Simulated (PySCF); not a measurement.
The aim was a calculation of HCl, charge +1, doublet, at a GFN2-xTB geometry (a state made from the parent by changing its charge; the spin is typed, not shown lowest) with MP2/def2-SV(P) (PySCF).

Here is a job for PySCF.
```python
from pyscf import gto, scf, mp

mol = gto.Mole()
mol.atom = '''
    Cl   -0.000000   -0.000000   -0.073948
    H     0.000000    0.000000    1.257119
'''
mol.basis = 'def2-sv(p)'
mol.charge = 1
mol.spin = 1
mol.verbose = 4
mol.build()

mf = scf.RHF(mol)
mf.kernel()

pt = mp.MP2(mf)
pt.kernel()
print('E(MP2) = %.10f' % pt.e_tot)
```

It wrote (shortened):

```
PySCF version 2.14.0

[INPUT] verbose = 4
[INPUT] num. atoms = 2
[INPUT] num. electrons = 17
[INPUT] charge = 1
[INPUT] spin (= nelec alpha-beta = 2S) = 1
[INPUT] symmetry False subgroup None
[INPUT] Mole.unit = angstrom
[INPUT] Symbol           X                Y                Z      unit          X                Y                Z       unit  Magmom
[INPUT]  1 Cl     0.000000000000   0.000000000000  -0.073948000000 AA    0.000000000000   0.000000000000  -0.139741467459 Bohr   0.0
[INPUT]  2 H      0.000000000000   0.000000000000   1.257119000000 AA    0.000000000000   0.000000000000   2.375610615987 Bohr   0.0

nuclear repulsion = 6.75849719483692
number of shells = 10
number of NR pGTOs = 40
number of NR cGTOs = 20
basis = def2-sv(p)
ecp = {}

******** <class 'pyscf.scf.rohf.ROHF'> ********
method = ROHF
initial guess = minao
damping factor = 0
level_shift factor = 0
DIIS = <class 'pyscf.scf.diis.CDIIS'>
diis_start_cycle = 1
diis_space = 8
diis_damp = 0
SCF conv_tol = 1e-09
SCF conv_tol_grad = None
SCF max_cycles = 50
direct_scf = True
direct_scf_tol = 1e-13
num. doubly occ = 8  num. singly occ = 1
Set gradient conv threshold to 3.16228e-05
init E= -459.761220562508
cycle= 1 E= -459.464901629032  delta_E= 0.296  |g|= 0.318  |ddm|= 0.916
cycle= 2 E= -459.498794053393  delta_E= -0.0339  |g|= 0.0703  |ddm|= 0.37
cycle= 3 E= -459.500014739236  delta_E= -0.00122  |g|= 0.0118  |ddm|= 0.0513
cycle= 4 E= -459.500085840463  delta_E= -7.11e-05  |g|= 0.00249  |ddm|= 0.0128
cycle= 5 E= -459.500089120216  delta_E= -3.28e-06  |g|= 0.000443  |ddm|= 0.00214
cycle= 6 E= -459.500089207992  delta_E= -8.78e-08  |g|= 7.12e-05  |ddm|= 0.000439
cycle= 7 E= -459.500089210828  delta_E= -2.84e-09  |g|= 9.68e-06  |ddm|= 0.000116
cycle= 8 E= -459.500089210873  delta_E= -4.47e-11  |g|= 9.07e-07  |ddm|= 1.31e-05
Extra cycle  E= -459.500089210874  delta_E= -6.25e-13  |g|= 2.47e-07  |ddm|= 8.23e-07
converged SCF energy = -459.500089210874

WARN: RMP2 method does not support ROHF method. ROHF object is converted to UHF object and UMP2 method is called.

******** <class 'pyscf.mp.ump2.UMP2'> ********
nocc = (np.int64(9), np.int64(8)), nmo = (20, 20)
E(UMP2) = -459.623393363658  E_corr = -0.123304152783985
E(SCS-UMP2) = -459.623268966366  E_corr = -0.123179755492485
E_corr(same-spin) = -0.0285983398249583
E_corr(oppo-spin) = -0.0947058129590266
E(MP2) = -459.6233933637
```

Task: Find the mistake and give the fix.

Result: A restricted method was typed for an open shell. The run ends without an error, but with the result of another method (restricted open-shell): -459.62339 Eh against -459.62580 Eh for the correct input (1.51 kcal/mol). Signs: <S^2> 0.75 in place of 0.76; MP2 correlation energy -0.1233 Eh in place of -0.1211 Eh. Mend: use the unrestricted one.
```diff
-mf = scf.RHF(mol)
+mf = scf.UHF(mol)
 mf.kernel()
```
